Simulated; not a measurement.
The numbers below are computed, except where a source is named.
Species: Th+. Configuration: [Rn] 6d2 7s1 (not the ground configuration).

Code: a radial shooting solver on a logarithmic mesh with Libxc functionals. Model: scalar-relativistic Kohn-Sham, exchange-only B88, spin-unpolarised, spherical densities, point nucleus.

Energy parts (eV):
total: -719570.65
kinetic: 839953.78
electron-nucleus: -1815374.41
Hartree: 268083.70
exchange: -12233.71

Orbitals (lengths in bohr, moments of r in powers of bohr):
orbital  occ.  eigenvalue (eV)       <r^4>      <r>   <1/r>
1s          2        -110078.2   2.192e-07  0.01408   118.3
2s          2        -20416.09  0.00003037  0.05918   27.85
2p          6        -17077.06  0.00002714  0.05486   23.49
3s          2        -5120.270    0.001074   0.1527   10.28
3p          6        -4188.554    0.001264   0.1565   9.045
3d         10        -3355.220   0.0009740   0.1422   8.413
4s          2        -1290.699     0.02203   0.3316   4.475
4p          6        -986.2487     0.03039   0.3565   3.953
4d         10        -671.3186     0.03863   0.3707   3.570
4f         14        -334.1140     0.04687   0.3703   3.221
5s          2        -288.0825      0.4138   0.6970   1.997
5p          6        -195.3319      0.6836   0.7849   1.725
5d         10         -95.6915       1.458   0.9292   1.420
6s          2         -50.8738       9.857    1.534  0.8571
6p          6         -28.2991       23.19    1.876  0.6882
6d          2          -7.8072       181.6    2.979  0.4290
7s          1          -8.8076       404.2    3.847  0.3266

The highest occupied level is 6d at -7.807 eV. Summed over all electrons, <r^2> = 86.60 bohr^2, which gives a Langevin (diamagnetic) susceptibility term of -68.6 x 10^-6 cm^3/mol.

Run time: the run behind this took 0.18 s of wall time on one thread (processor not recorded).
